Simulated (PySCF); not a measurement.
Telling isomers of C$_{6}$H$_{10}$ClNSi apart by NMR

Computational details: geometry from GFN2-xTB, shieldings: GIAO PBE0/pcSseg-1, in PySCF (non-relativistic Hamiltonian, single conformer, no solvent model, one averaged value for each set of equivalent atoms).

δ = σ(ref) − σ, references computed at the same level: TMS for $^{1}$H (σ = 31.72 ppm) and $^{13}$C (σ = 186.93 ppm). Where no couplings were computed, multiplicities follow the n + 1 count of equivalent neighbours, and m marks all less simple cases (inequivalent or close neighbours, rings, F or P nearby). Shifts are as computed. Against solution values, carbons near 30 ppm lie about +3 ppm off and those near 130 ppm about +5 ppm; carbons on Cl a further +6 ppm. Of 1309 compounds with measured shifts, 239 miss one by over three times the rms of a fit or turn the order of signals round; such compounds aren't used in these exercises. Carbons bonded to Cl come out too deshielded.

(1) Tabulate the signals of `C=N[C@@H]1C=CCC[Si@@H]1Cl`, `C[SiH2]C/C(Cl)=C/CC#N` and their relative energies.

(2) What is the quickest way to tell C=N[C@@H]1C=CCC[Si@@H]1Cl from C[SiH2]C/C(Cl)=C/CC#N?

Answers

(1) 
| SMILES | carbon types | δC | δH | E rel. (kcal/mol) |
| --- | --- | --- | --- | --- |
| C=N[C@@H]1C=CCC[Si@@H]1Cl | 3×CH 3×CH2 | 152.5, 142.2, 135.6, 67.3, 25.2, 17.2 | 7.73 (d, 1H), 7.29 (d, 1H), 6.60 (m, 1H), 6.35 (m, 1H), 5.03 (m, 1H), 3.63 (m, 1H), 2.55 (m, 1H), 1.87 (m, 1H), 1.23 (m, 1H), 0.90 (m, 1H) | 0.0 |
| C[SiH2]C/C(Cl)=C/CC#N | 2×C 1×CH 2×CH2 1×CH3 | 152.2, 121.0, 118.6, 31.1, 18.8, -6.6 | 5.55 (t, 1H), 4.33 (m, 2H), 3.16 (d, 2H), 2.10 (t, 2H), 0.19 (t, 3H) | 22.8 |

Energies are electronic energies at PBE0/pcSseg-1 on these geometries, without zero-point or thermal terms, each for the one conformer computed, which needn't be the lowest.

(2) Both give the same number of carbon signals, but DEPT or the intensities differ. The first has a C=N carbon (CH2) at 152.5 ppm, the second a fully substituted alkene carbon (C) at 152.2 ppm. In the proton spectra the most deshielded non-exchanging signals are 7.73 (d, 1H) and 5.55 (t, 1H).

Time and hardware: of two timed runs behind this (PBE0/pcSseg-1 NMR shielding; inputs of 19 atoms), the shorter needed 24 s of wall time and the longer 2.3 min, on one thread of AMD EPYC 9B45 or Intel Xeon at 2.5 GHz. The hosts were shared, so the times are rough.
